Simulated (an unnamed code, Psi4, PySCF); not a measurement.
Species: C5H11O, net charge 0, doublet state. SMILES: C(O)C[C](C)C
Coordinates optimised at B3LYP-D3(BJ)/def2-TZVP (unnamed code):
```xyz
17

C     -1.6276     0.7875     1.1536
C     -1.1009     0.0285    -0.0156
C     -1.6617    -1.3235    -0.2949
C      0.2006     0.4286    -0.6293
C      1.4139    -0.1123     0.1304
O      2.5896     0.3308    -0.5431
H     -2.7202     0.7498     1.1976
H     -1.3216     1.8355     1.1274
H     -1.2706     0.3749     2.1115
H     -2.7538    -1.3271    -0.2275
H     -1.3784    -1.6827    -1.2866
H     -1.3102    -2.0766     0.4293
H      0.2689     0.0652    -1.6591
H      0.2923     1.5183    -0.6620
H      1.3966     0.2549     1.1638
H      1.3729    -1.2080     0.1600
H      3.3614    -0.0029    -0.0749
```
Charge 0, spin multiplicity 2.

Quantity: size of the dipole moment, in D. Terms: no dispersion term unless named; open shells spin-unrestricted; 6-31G* and kin with 6d, 5d where marked; spin-orbit terms left out; non-relativistic. First-principles rows: single points at B3LYP-D3(BJ) geometries (unnamed code).

```json
[
 {"level": "PBE/STO-3G", "program": "unnamed code", "size of the dipole moment (D)": "1.41"},
 {"level": "BP86/def2-SVP", "program": "PySCF", "size of the dipole moment (D)": "1.68"},
 {"level": "B3LYP/6-31G*", "program": "unnamed code", "size of the dipole moment (D)": "1.69"},
 {"level": "B3LYP/6-31G**", "program": "unnamed code", "size of the dipole moment (D)": "1.67"},
 {"level": "B3LYP/def2-SVP", "program": "unnamed code", "size of the dipole moment (D)": "1.71"},
 {"level": "M06-2X/6-31G* (5d)", "program": "PySCF", "size of the dipole moment (D)": "1.74"},
 {"level": "wB97X-D/6-31G*", "program": "Psi4", "size of the dipole moment (D)": "1.78"}
]
```

No value to compare with is used here. The 7 habitual levels span 1.41 (PBE/STO-3G) to 1.78 D (wB97X-D/6-31G*).

The levels are drawn from those run, B3LYP/6-31G* more often than the rest, none by its result; left out are runs that failed, that the program found above a lower state of the same kind, or whose <S^2> lies over 0.5 above the pure value.
